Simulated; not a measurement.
Ideal-gas functions of `F[SiH]1[O][GeH2]1` at 600 K and 1 bar, from a frequency run at PBE0-D4/def2-TZVP.

Molar mass 138.72 g/mol, point group C1 (symmetry number 1), electronic degeneracy 1, moments of inertia 49.617, 242.484, 260.554 u Å². Harmonic wavenumbers (cm⁻¹, unscaled): 164, 279, 384, 413, 451, 582, 639, 735, 837, 860, 881, 1010, 2147, 2164, 2258.

Use S(trans) = R[1.5 ln M + 2.5 ln T − 1.1517]; rotational temperatures θ = 24.2544 K / I; S(rot) = R[ln(√π/σ · √(T³/θAθBθC)) + 1.5]; for each mode x = 1.438777 ν̃/T, S = R[x/(eˣ − 1) − ln(1 − e⁻ˣ)] and H = RT x/(eˣ − 1); 1 cm⁻¹ = 0.0119627 kJ/mol; R = 8.31446 J/(mol·K).

Task: By hand: the entropy, in J/(mol·K).

Result: Translation 184.9. Rotation: θ = 0.4888, 0.1, 0.0931 K, giving 119.4. Vibration, mode by mode: 16.13, 11.81, 9.29, 8.73, 8.06, 6.19, 5.53, 4.60, 3.79, 3.63, 3.49, 2.73, 0.30, 0.29, 0.24, in all 84.8. Electronic 0.0. Sum 389.1 J/(mol·K).

Task: By hand: H − E and G − E in kJ/mol, counted from the electronic energy.

Result: Zero-point energy ½ × 13804 × 0.0119627 = 82.6; thermal vibration 28.6; translation, rotation and pV give 4 RT = 20.0. H − E = 131.2 kJ/mol, and G − E = 131.2 − 600 × 389.1/1000 = -102.3 kJ/mol.

Vibration gives 22 % of the entropy. The sum counts one conformer and one mirror image; others add a mixing term.

Wall-clock times of runs on this molecule (7 atoms): PBE0-D4/def2-TZVP relaxation, 31 s; PBE0-D4/def2-TZVP vibrational analysis, 2 min. They ran on 2 threads of Arm Neoverse V1. The hosts were shared, so the times are rough. The program was a development build.
